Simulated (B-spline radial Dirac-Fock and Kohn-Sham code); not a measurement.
## Magnetic form factor of the 5f shell of Md⁺

System: mendelevium as Md⁺ in the configuration [Rn] 5f13 6d1 (an excited configuration).

The computed values come from a radial finite-basis atomic code: relativistic Hartree-Fock (Dirac-Fock) wave functions, averaged over the configuration. ⟨j_K⟩ is the integral of the 5f radial density with the spherical Bessel function j_K(4πsr), s = sin θ/λ.

```csv
s (Å⁻¹),⟨j0⟩,⟨j2⟩,⟨j4⟩,⟨j6⟩
0,1.0000,0.0000,0.0000,0.0000
0.05,0.9744,0.0102,0.0001,0.0000
0.1,0.9027,0.0378,0.0008,0.0000
0.15,0.7979,0.0758,0.0036,0.0002
0.2,0.6753,0.1162,0.0092,0.0007
0.25,0.5491,0.1526,0.0180,0.0019
0.3,0.4291,0.1811,0.0293,0.0040
0.35,0.3219,0.2000,0.0420,0.0072
0.4,0.2305,0.2092,0.0553,0.0113
0.45,0.1557,0.2097,0.0680,0.0163
0.5,0.0970,0.2030,0.0794,0.0219
0.6,0.0212,0.1746,0.0966,0.0339
0.7,-0.0131,0.1365,0.1048,0.0454
0.8,-0.0214,0.0978,0.1046,0.0549
0.9,-0.0159,0.0638,0.0977,0.0615
1,-0.0049,0.0370,0.0863,0.0650
1.1,0.0066,0.0178,0.0727,0.0654
1.2,0.0160,0.0055,0.0584,0.0632
1.4,0.0258,-0.0040,0.0328,0.0533
1.6,0.0254,-0.0022,0.0145,0.0401
```

Radial moments of the shell: ⟨r²⟩ = 1.414, ⟨r⁴⟩ = 4.569, ⟨r⁶⟩ = 32.76 in powers of bohr.
